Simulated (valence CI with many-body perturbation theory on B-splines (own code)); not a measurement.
**Hs³⁵⁺: E2, M1 decay**

Level of theory: configuration interaction combined with many-body perturbation theory (CI+MBPT): five valence electrons over a frozen Dirac-Fock core [Xe] 4f14, radial functions for each j: 7 s, 7 p, 8 d, 6 f, 4 g, 1 h, with the one-electron correlation potential Σ1, the two-electron term Σ2, the three-electron term Σ3, Breit, model QED; selected CI, second order for the rest (own B-spline code, finite nucleus).

The last digits are not significant, and no measured levels were compared; by estimate large intervals hold to a few tenths of a per cent, small ones and those within an open d or f shell to about a per cent. The list stops below the first excitations out of the core. Only levels of the ground parity were solved; by the run's estimate the other parity begins above the list, which can be wrong where configurations are misplaced.

Lines 1 to 50 of 120 in falling wavelength, among levels below 119.72 eV, chosen from the decays that carry over 1 % of a level's rate. Wavelengths and rates use the calculated energies. Electric multipoles are in the length gauge, E1 and E2 with the static RPA response of the core. Weak lines are less certain than strong ones. Lines between different terms over intervals too small for the method are left out, as are lines whose strength nearly cancels. The highest levels of a list are the least certain. Branching is blank where the lifetime is uncertain.

Levels are named by their leading jj configuration (3d3/2^4 stands for four electrons in 3d with j = 3/2), which in mixed levels can hold well under half, so a name can repeat and another be missing. Letters in brackets count levels of one name in rising energy.

```
λ vac (nm)                        Upper                        Lower  Type   A (s⁻¹)  Branch %
      1386     (5d3/2^3 5d5/2^2) J=11/2  (5d3/2^3 5d5/2^2) J=7/2 [a]    E2  5.06e-07          
     941.7      (5d3/2^3 5d5/2^2) J=9/2     (5d3/2^3 5d5/2^2) J=11/2    M1  8.54e+00       1.8
     560.7      (5d3/2^3 5d5/2^2) J=9/2  (5d3/2^3 5d5/2^2) J=7/2 [a]    M1  4.78e+01      10.2
     448.5  (5d3/2^3 5d5/2^2) J=5/2 [b]  (5d3/2^3 5d5/2^2) J=3/2 [a]    M1  6.91e+01       1.0
     316.0      (5d3/2^3 5d5/2^2) J=1/2  (5d3/2^3 5d5/2^2) J=3/2 [a]    M1  5.72e+02      32.9
     277.3  (5d3/2^3 5d5/2^2) J=7/2 [b]  (5d3/2^3 5d5/2^2) J=7/2 [a]    M1  7.78e+01       1.4
     184.7  (5d3/2^3 5d5/2^2) J=5/2 [b]  (5d3/2^3 5d5/2^2) J=5/2 [a]    M1  9.36e+02      13.8
     144.4  (5d3/2^2 5d5/2^3) J=3/2 [c]  (5d3/2^2 5d5/2^3) J=5/2 [c]    M1  1.28e+03       1.1
     132.9  (5d3/2^3 5d5/2^2) J=3/2 [b]  (5d3/2^3 5d5/2^2) J=3/2 [a]    M1  6.69e+02       2.7
     96.07  (5d3/2^2 5d5/2^3) J=5/2 [d]  (5d3/2^2 5d5/2^3) J=5/2 [b]    M1  2.08e+03       1.1
     93.36  (5d3/2^3 5d5/2^2) J=3/2 [b]  (5d3/2^3 5d5/2^2) J=5/2 [a]    M1  4.91e+02       2.0
     78.45  (5d3/2^2 5d5/2^3) J=5/2 [d]  (5d3/2^2 5d5/2^3) J=7/2 [a]    M1  1.91e+03       1.0
     57.51  (5d3/2^2 5d5/2^3) J=1/2 [a]  (5d3/2^3 5d5/2^2) J=3/2 [b]    M1  2.93e+04       6.5
     55.52  (5d3/2^2 5d5/2^3) J=3/2 [a]  (5d3/2^3 5d5/2^2) J=3/2 [b]    M1  1.49e+04       2.5
     55.03  (5d3/2^2 5d5/2^3) J=5/2 [b]  (5d3/2^3 5d5/2^2) J=3/2 [b]    M1  1.55e+04       4.6
     51.11       (5d3/2 5d5/2^4) J=11/2  (5d3/2^2 5d5/2^3) J=9/2 [c]    M1  5.82e+03       1.2
     48.91  (5d3/2^2 5d5/2^3) J=5/2 [c]  (5d3/2^3 5d5/2^2) J=3/2 [b]    M1  8.43e+04      20.7
     47.84  (5d3/2^2 5d5/2^3) J=9/2 [a]  (5d3/2^3 5d5/2^2) J=7/2 [b]    M1  3.32e+04      13.8
     47.32  (5d3/2^2 5d5/2^3) J=7/2 [a]  (5d3/2^3 5d5/2^2) J=5/2 [b]    M1  5.74e+04      16.0
     47.29  (5d3/2^2 5d5/2^3) J=5/2 [a]  (5d3/2^3 5d5/2^2) J=3/2 [a]    M1  1.65e+04       2.7
     46.46  (5d3/2^2 5d5/2^3) J=5/2 [a]  (5d3/2^3 5d5/2^2) J=7/2 [a]    M1  3.79e+04       6.1
     46.17    (5d3/2 5d5/2^4) J=3/2 [a]  (5d3/2^2 5d5/2^3) J=1/2 [b]    M1  1.61e+04       2.1
     45.97  (5d3/2^2 5d5/2^3) J=1/2 [a]      (5d3/2^3 5d5/2^2) J=1/2    M1  1.15e+05      25.7
     45.85  (5d3/2^3 5d5/2^2) J=5/2 [a]        (5d3/2^4 5d5/2) J=5/2    M1  3.18e+05     100.0
     45.55  (5d3/2^2 5d5/2^3) J=1/2 [b]  (5d3/2^3 5d5/2^2) J=3/2 [b]    M1  1.13e+04       3.9
     45.54  (5d3/2^2 5d5/2^3) J=7/2 [a]      (5d3/2^3 5d5/2^2) J=9/2    M1  7.96e+04      22.2
     44.69  (5d3/2^2 5d5/2^3) J=3/2 [a]      (5d3/2^3 5d5/2^2) J=1/2    M1  3.02e+04       5.1
     44.58     (5d3/2^2 5d5/2^3) J=11/2      (5d3/2^3 5d5/2^2) J=9/2    M1  3.52e+04      14.6
     44.50  (5d3/2^2 5d5/2^3) J=5/2 [b]  (5d3/2^3 5d5/2^2) J=7/2 [b]    M1  3.67e+04      11.0
     44.16    (5d3/2 5d5/2^4) J=7/2 [a]  (5d3/2^2 5d5/2^3) J=5/2 [c]    M1  6.09e+04       9.6
     44.00  (5d3/2^2 5d5/2^3) J=9/2 [a]      (5d3/2^3 5d5/2^2) J=9/2    M1  3.13e+03       1.3
     43.93    (5d3/2 5d5/2^4) J=5/2 [a]  (5d3/2^2 5d5/2^3) J=3/2 [a]    M1  7.00e+04       7.6
     43.73        (5d3/2 5d5/2^4) J=9/2  (5d3/2^2 5d5/2^3) J=7/2 [c]    M1  4.68e+04      10.4
     43.17    (5d3/2 5d5/2^4) J=3/2 [a]  (5d3/2^2 5d5/2^3) J=5/2 [c]    M1  6.42e+04       8.2
     42.90  (5d3/2^2 5d5/2^3) J=3/2 [a]  (5d3/2^3 5d5/2^2) J=5/2 [b]    M1  1.02e+05      17.3
     42.87    (5d3/2 5d5/2^4) J=7/2 [a]  (5d3/2^2 5d5/2^3) J=9/2 [b]    M1  5.35e+04       8.5
     42.61  (5d3/2^2 5d5/2^3) J=5/2 [b]  (5d3/2^3 5d5/2^2) J=5/2 [b]    M1  1.19e+05      35.4
     42.56     (5d3/2^2 5d5/2^3) J=11/2     (5d3/2^3 5d5/2^2) J=11/2    M1  2.05e+05      85.2
     42.12  (5d3/2^2 5d5/2^3) J=7/2 [a]  (5d3/2^3 5d5/2^2) J=7/2 [a]    M1  1.30e+05      36.2
     42.04  (5d3/2^2 5d5/2^3) J=9/2 [a]     (5d3/2^3 5d5/2^2) J=11/2    M1  7.91e+04      32.9
     41.88    (5d3/2 5d5/2^4) J=5/2 [b]  (5d3/2^2 5d5/2^3) J=7/2 [c]    M1  3.30e+04       6.7
     41.55       (5d3/2 5d5/2^4) J=11/2  (5d3/2^2 5d5/2^3) J=9/2 [b]    M1  4.70e+04       9.6
     41.54  (5d3/2^2 5d5/2^3) J=9/2 [b]  (5d3/2^3 5d5/2^2) J=7/2 [b]    M1  3.46e+04       9.2
     41.10  (5d3/2^2 5d5/2^3) J=5/2 [a]  (5d3/2^3 5d5/2^2) J=5/2 [a]    M1  5.63e+05      90.9
     40.84  (5d3/2^2 5d5/2^3) J=7/2 [b]  (5d3/2^3 5d5/2^2) J=7/2 [b]    M1  4.03e+04      33.8
     40.80  (5d3/2^2 5d5/2^3) J=9/2 [a]  (5d3/2^3 5d5/2^2) J=7/2 [a]    M1  1.24e+05      51.5
     40.63  (5d3/2^3 5d5/2^2) J=7/2 [a]        (5d3/2^4 5d5/2) J=5/2    M1  1.47e+05      99.5
     40.41  (5d3/2^2 5d5/2^3) J=5/2 [c]  (5d3/2^3 5d5/2^2) J=7/2 [b]    M1  1.17e+05      28.9
     40.22  (5d3/2^2 5d5/2^3) J=3/2 [b]      (5d3/2^3 5d5/2^2) J=1/2    M1  2.06e+04      12.9
     40.14  (5d3/2^2 5d5/2^3) J=1/2 [a]  (5d3/2^3 5d5/2^2) J=3/2 [a]    M1  3.03e+05      67.6
```

The calculation behind this took 5.2 min (wall time) on one thread of Arm Neoverse V1. The host was shared with other jobs.
